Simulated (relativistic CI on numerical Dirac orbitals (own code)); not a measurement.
Cf²⁺: 5f valence photoemission

Computed with this model: Dirac-Coulomb-Breit CI, orbitals from a KLI potential per configuration, model QED (radiative potential, 1s self-energy scaled to tabulated hydrogen-like ionisation energies), valence Slater integrals scaled by 0.8, multiplet model of photoemission in the sudden approximation; configurations [Rn] 5f10 → [Rn] 5f9; 300 K; Lorentzian 0.2 eV and Gaussian 0.3 eV FWHM. Energies are those of the free ion, without screening or charge transfer. The energies are binding energies and can lie tens of eV above those of solids. S is read from ⟨S²⟩ = S(S + 1).

Computed curve for free ion, scaled to 100 at the maximum (points under 2 are left out and the grid is thinned):

```csv
Energy (eV),Intensity
19.7,2.3
19.8,2.9
19.9,3.7
20.0,5.2
20.2,13.9
20.3,26.4
20.4,46.9
20.5,66.6
20.6,69.1
20.7,52.4
20.9,18.9
21.0,14.1
21.1,15.4
21.2,22.9
21.3,37.2
21.4,52.7
21.5,57.9
21.7,34.4
21.8,25.7
21.9,24.9
22.0,27.0
22.1,26.8
22.2,25.8
22.4,29.9
22.5,28.7
22.6,25.2
22.7,26.1
22.8,37.3
22.9,60.1
23.0,86.5
23.2,90.7
23.3,66.3
23.4,41.7
23.5,24.7
23.6,15.5
23.7,11.6
23.8,10.4
24.0,8.3
24.1,7.8
24.2,8.3
24.3,8.8
24.4,8.3
24.5,7.2
24.7,4.7
24.8,3.7
24.9,3.3
25.0,3.2
25.1,3.2
25.2,2.9
25.3,2.4
25.6,2.3
25.7,3.1
25.8,3.8
25.9,4.1
26.0,3.7
26.1,3.1
26.3,2.7
26.4,2.7
26.5,2.6
26.6,2.3
```

The ground state has S = 1.80, and the centroid lies at 22.29 eV.
